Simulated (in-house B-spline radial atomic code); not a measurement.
Spin-orbit splittings of orbital energies (j = l + 1/2 less j = l - 1/2) and ratios of mean radii (lower j over upper j) along the 54-electron series, configuration [Kr] 4d10 4f8. Computed with a radial B-spline atomic code at the basis-set limit: Dirac-Hartree-Fock, average of the configuration, finite nuclei.

```tsv
ion	Z	splitting of 4d (eV)	radius ratio of 4d	splitting of 3d (eV)	radius ratio of 3d	splitting of 3p (eV)	radius ratio of 3p
Ra34+	88	38.818	0.97584	146.87	0.96539	713.8	0.8962
Ac35+	89	?	?	?	?	?	?
Th36+	90	43.928	0.97487	163.37	0.96374	801.81	0.89063
Pa37+	91	46.666	0.97438	172.13	0.9629	849.31	0.88774
U38+	92	49.532	0.97387	181.26	0.96205	899.21	0.8848
Np39+	93	52.528	0.97336	190.75	0.96119	951.76	0.88179
Pu40+	94	55.66	0.97284	200.62	0.96032	1006.96	0.87872
Am41+	95	?	?	?	?	?	?
Cm42+	96	?	?	?	?	?	?
Bk43+	97	65.908	0.97123	232.61	0.95763	1190.38	0.86907
Cf44+	98	69.623	0.97067	244.1	0.95672	1257.91	0.86571
```

Q: Fill in the row of Ac35+.

A: splitting of 4d (eV): 41.313; radius ratio of 4d: 0.97536; splitting of 3d (eV): 154.95; radius ratio of 3d: 0.96457; splitting of 3p (eV): 756.7; radius ratio of 3p: 0.89344.

Q: Fill in the row of Am41+.

A: splitting of 4d (eV): 58.931; radius ratio of 4d: 0.97231; splitting of 3d (eV): 210.88; radius ratio of 3d: 0.95943; splitting of 3p (eV): 1065.04; radius ratio of 3p: 0.87558.

Q: Fill in the row of Cm42+.

A: splitting of 4d (eV): 62.345; radius ratio of 4d: 0.97177; splitting of 3d (eV): 221.54; radius ratio of 3d: 0.95854; splitting of 3p (eV): 1126.15; radius ratio of 3p: 0.87236.

Q: With what power of Z does the column «splitting of 3p (eV)» change over this range?

A: A fit of the logarithm of its size against log Z from Z = 88 to 98 has slope 5.26. An unscreened hydrogenic electron would give 4 at low Z; screening and relativity both raise the apparent power.

Time and hardware: 11 timed runs behind this needed 0.75 to 1.6 s of wall time each (median 0.87 s), on one thread (processor not recorded).
